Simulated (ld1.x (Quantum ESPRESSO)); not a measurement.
How hard is this potassium TM potential?

- Element: potassium
- Generator: ld1.x (Quantum ESPRESSO) 7.5
- Type: norm-conserving Troullier–Martins (Kleinman–Bylander form)
- Functional: PBEsol
- Relativity: scalar-relativistic
- Frozen core: [Ar]
- Valence charge: 1
- Reference configuration: 4s1 4p0
- Partial waves: 4p (bound, empty): rc 3.00 bohr; 3d channel at 0.25 Ry: rc 3.30 bohr; 4f channel at 0.05 Ry: rc 3.25 bohr; 4s (bound): rc 3.70 bohr
- Local potential: the s channel
- Core correction: none

The pseudo-atom Hamiltonian at the reference potential is diagonalised in spherical Bessel functions j_l(qr) that vanish at 20 bohr, with q² up to the cutoff. All-electron valence levels (Ry): 4p -0.0584, 4s -0.1691.

Task: How do the lowest levels (Ry) of each channel move with the cutoff, and are there ghosts?

Result:

```json
{"cutoff (Ry)": "8", "p #1": "-0.6855", "p #2": "-0.0347", "p #3": "0.0665", "d #1": "0.0224", "f #1": "0.0860", "s #1": "-0.1690", "s #2": "0.0099", "Σ f·Δε (mRy)": "0.1"}
{"cutoff (Ry)": "10", "p #1": "-1.7527", "p #2": "-0.0526", "p #3": "0.0544", "d #1": "0.0204", "f #1": "0.0860", "s #1": "-0.1691", "s #2": "0.0098", "Σ f·Δε (mRy)": "0.0"}
{"cutoff (Ry)": "400", "p #1": "-2.8736", "p #2": "-0.0581", "p #3": "0.0512", "d #1": "0.0151", "f #1": "0.0860", "s #1": "-0.1691", "s #2": "0.0098", "Σ f·Δε (mRy)": "0.0"}
```

Result: ghost state, extra bound levels that the all-electron valence spectrum of the same l lacks: p at -39.1 eV (a true bound ghost makes a file unfit for plane-wave use); 10 mRy is reached at 6 Ry and 1 mRy at 6 Ry.

The cutoffs count occupied waves only; the empty 4p level needs 10 Ry at the loose tolerance.

Run time: the run behind this took 1.6 s on one thread (processor not recorded).
